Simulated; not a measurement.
Species: Hs2+. Configuration: [Rn] 5f14 6d5 7s1 (the NIST ground configuration). Calculated with a radial shooting solver on a logarithmic mesh with Libxc functionals: scalar-relativistic Kohn-Sham, exchange-only B88, spin-polarised, spherical densities, point nucleus; open shells are filled with parallel spins first (spin-orbit coupling, left out, can overturn this in heavy ions).

Normalised radial functions P(r) = r R(r), r in bohr:

| r | 6s down | 5f up | 6d down |
|---|---|---|---|
| 0.001878 | 0.1667 | 0.0000 | 0.0001 |
| 0.002186 | 0.1735 | 0.0000 | 0.0002 |
| 0.002565 | 0.1790 | 0.0000 | 0.0002 |
| 0.002986 | 0.1820 | 0.0000 | 0.0004 |
| 0.003476 | 0.1820 | 0.0000 | 0.0005 |
| 0.004079 | 0.1780 | 0.0000 | 0.0008 |
| 0.004749 | 0.1693 | 0.0000 | 0.0012 |
| 0.005573 | 0.1540 | 0.0001 | 0.0018 |
| 0.006488 | 0.1326 | 0.0001 | 0.0026 |
| 0.007553 | 0.1038 | 0.0002 | 0.0038 |
| 0.008864 | 0.0650 | 0.0003 | 0.0057 |
| 0.01032 | 0.0201 | 0.0005 | 0.0083 |
| 0.01211 | -0.0344 | 0.0009 | 0.0121 |
| 0.0141 | -0.0908 | 0.0015 | 0.0172 |
| 0.01641 | -0.1478 | 0.0025 | 0.0243 |
| 0.01926 | -0.2024 | 0.0043 | 0.0344 |
| 0.02242 | -0.2416 | 0.0072 | 0.0471 |
| 0.02631 | -0.2600 | 0.0121 | 0.0644 |
| 0.03063 | -0.2468 | 0.0195 | 0.0847 |
| 0.03594 | -0.1934 | 0.0320 | 0.1099 |
| 0.04185 | -0.1035 | 0.0501 | 0.1362 |
| 0.04871 | 0.0183 | 0.0769 | 0.1622 |
| 0.05717 | 0.1620 | 0.1177 | 0.1848 |
| 0.06655 | 0.2838 | 0.1714 | 0.1954 |
| 0.0781 | 0.3571 | 0.2463 | 0.1875 |
| 0.09092 | 0.3398 | 0.3347 | 0.1547 |
| 0.1058 | 0.2203 | 0.4359 | 0.0936 |
| 0.1242 | -0.0004 | 0.5454 | 0.0014 |
| 0.1446 | -0.2451 | 0.6348 | -0.1010 |
| 0.1697 | -0.4451 | 0.6874 | -0.2006 |
| 0.1975 | -0.4886 | 0.6705 | -0.2586 |
| 0.2318 | -0.3255 | 0.5566 | -0.2523 |
| 0.2699 | -0.0008 | 0.3463 | -0.1687 |
| 0.3142 | 0.3767 | 0.0462 | -0.0192 |
| 0.3687 | 0.6562 | -0.3297 | 0.1700 |
| 0.4292 | 0.6680 | -0.6887 | 0.3234 |
| 0.5037 | 0.3676 | -1.0011 | 0.3960 |
| 0.5864 | -0.1288 | -1.1840 | 0.3452 |
| 0.6826 | -0.6602 | -1.2338 | 0.1794 |
| 0.8011 | -1.0712 | -1.1551 | -0.0800 |
| 0.9326 | -1.2203 | -0.9922 | -0.3494 |
| 1.094 | -1.1280 | -0.7760 | -0.5959 |
| 1.274 | -0.8865 | -0.5684 | -0.7535 |
| 1.483 | -0.6004 | -0.3859 | -0.8191 |
| 1.741 | -0.3399 | -0.2357 | -0.7949 |
| 2.026 | -0.1694 | -0.1351 | -0.7056 |
| 2.378 | -0.0683 | -0.0678 | -0.5725 |
| 2.768 | -0.0240 | -0.0314 | -0.4352 |
| 3.249 | -0.0064 | -0.0121 | -0.3003 |
| 3.782 | -0.0014 | -0.0042 | -0.1936 |
| 4.403 | -0.0002 | -0.0012 | -0.1134 |
| 5.167 | 0.0000 | -0.0003 | -0.0571 |
| 6.015 | 0.0000 | 0.0000 | -0.0260 |
| 7.058 | 0.0000 | 0.0000 | -0.0095 |
| 8.217 | 0.0000 | 0.0000 | -0.0031 |

6s down: eigenvalue -122.67 eV, 5 radial nodes at r = 0.0110, 0.0477, 0.124, 0.270, 0.565 bohr, <r> = 1.02 bohr, 90 % of the charge inside 1.43 bohr. 5f up: eigenvalue -60.950 eV, 1 radial node at r = 0.321 bohr, <r> = 0.805 bohr, 90 % of the charge inside 1.23 bohr. 6d down (empty): eigenvalue -18.884 eV, 3 radial nodes at r = 0.124, 0.319, 0.765 bohr, <r> = 1.89 bohr, 90 % of the charge inside 2.87 bohr.

Run time: the run behind this took 0.61 s of wall time on one thread (processor not recorded).
